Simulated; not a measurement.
Consider the cleavage of the Si–Si bond: `O=CO[SiH2][SiH2]O` + `O[SiH](Cl)Cl` → `O[SiH2]O[SiH](Cl)Cl` + `O=CO[SiH3]`.

Program: an electronic-structure code. Geometries: PBE0-D4/def2-TZVP. ΔE: electronic, gas phase. CCSD(T)/CBS is the MP2 limit (def2-TZVPP, def2-QZVPP) plus CCSD(T) − MP2 in def2-TZVPP, frozen cores. This one scheme is used for every species. Functionals use def2-TZVPP. Each species was taken in one conformer, which may not be the lowest.

CCSD(T)/CBS gives -1.32 eV.

Problem. Another level gave -1.33 eV. Which?
A. PBE-D4/def2-TZVPP
B. SCS-MP2/def2-TZVPP
C. CCSD(T)/def2-TZVPP
D. CCSD/def2-TZVPP

Solution. C. CCSD(T)/def2-TZVPP -1.33, PBE-D4 -0.99, SCS-MP2/def2-TZVPP -1.46, CCSD/def2-TZVPP -1.38 eV.

Largest T1 diagnostic among the species: 0.016.

From PBE to PBE0 (25 % exact exchange), in def2-TZVPP and without D4, ΔE moves by −0.11 eV. In def2-TZVPP, CCSD(T) changes the Hartree–Fock value by +0.27 eV (the triples alone add +0.04 eV) and MP2 changes it by +0.19 eV.

CCSD(T)/CBS has its own doubt, a few kJ/mol and more with outer-core shells, so smaller differences from it don't rank the levels.

Wall-clock time of a run on species here: CCSD(T)/def2-QZVPP single point, 1.9 min. It ran on one NVIDIA H100 GPU, with 2 threads (processor not recorded). Shared GPU; development build.
